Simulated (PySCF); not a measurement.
## Finite-field polarisability of O (oxygen, neutral)

[He] 2s2 2p4, high-spin 3P determinant. Computed with PySCF 2.14 in def2-TZVPPD, with the non-relativistic Hamiltonian (point nucleus). Frozen: 1s2. Energy changes in a uniform field (μhartree):

| axis | F (au) | HF | MP2 | CCSD | CCSD(T) |
| --- | --- | --- | --- | --- | --- |
| x | 0.0066 | -98.546 | -104.834 | -104.682 | -105.755 |
| x | 0.0132 | -394.302 | -419.501 | -418.895 | -423.198 |
| y | 0.0062 | -99.418 | -109.439 | -110.588 | -112.441 |
| y | 0.0124 | -398.119 | -438.342 | -442.963 | -450.418 |

By symmetry the remaining axis equals x.

Question: Derive α along x at CCSD(T) from the two fields.

Answer: With ΔE = −αF²/2 − γF⁴/24, α = −(16 ΔE(F) − ΔE(2F))/(6F²) = 4.855 bohr³.

Question: And the mean polarisability at each level?

Answer: The components xx, yy, zz at CCSD(T) are 4.855, 5.847, 4.855, the third axis being equal by symmetry to one of the two computed. Means: HF 4.740, MP2 5.106, CCSD 5.121, CCSD(T) 5.186 bohr³. Reference: 5.3 ± 0.2 bohr³ (recommended; Schwerdtfeger and Nagle, table of static dipole polarizabilities (2023 update)).
